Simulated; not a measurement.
Program: an electronic-structure code.

input.yaml

```yaml
crystal:
  periodic: [false, false, false]
  atoms:
    - { symbol: C, position_ang: [0.143805, 0.891805, -0.576465] }
    - { symbol: B, position_ang: [-0.464393, -0.171182, 0.42339] }
    - { symbol: B, position_ang: [0.168063, -1.675206, 0.649612] }
    - { symbol: O, position_ang: [0.639896, -2.801489, 0.819412] }
    - { symbol: H, position_ang: [-0.642524, 1.486505, -1.086085] }
    - { symbol: H, position_ang: [0.840273, 0.48675, -1.334774] }
    - { symbol: H, position_ang: [0.719827, 1.624466, 0.039096] }
    - { symbol: H, position_ang: [-1.404937, 0.158351, 1.065825] }
basis:
  gaussian: { orbitals: STO-3G }
hamiltonian:
  xc: blyp
md:
  timestep: 0.5
  n_steps: 25
  ensemble: nve
  temperature: 300.0
  initial_velocities: maxwell_boltzmann
  seed: 904601
  temperature_schedule: [{ n_steps: 10, end_temperature: 100.0 }]
```

Launched with:

```bash
$ dft run input.yaml --threads 1 --pin off --max-ram 2048MiB --backend cpu --events-out ev --progress --plain --runs-dir out
```

Problem. What does the program answer?

Solution. The program refused the input.

```
Error: invalid value for `md.temperature_schedule`: only applies to ensemble: nvt_langevin, nvt_nose_hoover or npt_langevin, whose set-point it moves — drop it or switch ensemble
```

Time and hardware: the BLYP/STO-3G dynamics run behind this (8 atoms in its input) lasted 0.02 s of wall time on one thread of Arm Neoverse V2. The host was shared with other jobs. The program was a development build.
